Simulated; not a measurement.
Species: N$_{2}$H$_{3}$, charge 0, doublet. N2H3 (SMILES [NH]N, doublet).
B3LYP-D3(BJ)/def2-TZVP minimum from the program:
```xyz
5

N      0.6538    -0.3634     0.0929
N     -0.5533     0.1962    -0.1212
H      1.3346     0.3959     0.0182
H     -0.7098     1.1795     0.0658
H     -1.3281    -0.4050     0.1141
```
Charge 0, spin multiplicity 2.

Wanted: enthalpy of formation at 298 K (by atomisation, with harmonic B3LYP-D3(BJ) thermal terms and the atoms' measured values of the G2/97 table; no spin-orbit terms), in kJ/mol. UHF or UKS for unpaired electrons; spin-orbit terms are left out. CBS(X,Y): correlation extrapolated as X^-3, Hartree-Fock from the larger set (Q,5: extrapolated as (X+1)exp(-9√X)). A bracket is a step between two methods taken in the basis named. Functionals run without relativity, which enters their misses. Double hybrids freeze cores in their MP2 part. 'core' is core correlation in cc-pwCVTZ, 'X2C' scalar relativity in cc-pVTZ-DK, both at CCSD(T). Where a partner has so few electrons that a lower coupled-cluster level is exact, that level stands in.

Measured: 53.7 kcal/mol, 224.9 kJ/mol (Active Thermochemical Tables 1.112 (ions: stationary electron), as tabulated in the package chemicals).

How far off this value is PBE/def2-TZVPD, in which direction, and which of these levels come nearer: r2SCAN/def2-TZVPD, PBE0/def2-TZVPD, B2PLYP/def2-TZVPD, CCSD(T)/CBS(cc-pVQZ,cc-pV5Z) + core + X2C?

PBE gives 141.1 kJ/mol, 83.8 kJ/mol below it. Errors of the others: r2SCAN/def2-TZVPD 0.4; PBE0/def2-TZVPD -15.7; B2PLYP/def2-TZVPD 5.3; CCSD(T)/CBS(cc-pVQZ,cc-pV5Z) + core + X2C 0.1; CCSD(T)/CBS(cc-pVQZ,cc-pV5Z) + [CCSDT(Q) - CCSD(T)]/cc-pVDZ + core + X2C -2.6 kJ/mol. Nearer than PBE: r2SCAN/def2-TZVPD, PBE0/def2-TZVPD, B2PLYP/def2-TZVPD, CCSD(T)/CBS(cc-pVQZ,cc-pV5Z) + core + X2C, CCSD(T)/CBS(cc-pVQZ,cc-pV5Z) + [CCSDT(Q) - CCSD(T)]/cc-pVDZ + core + X2C.
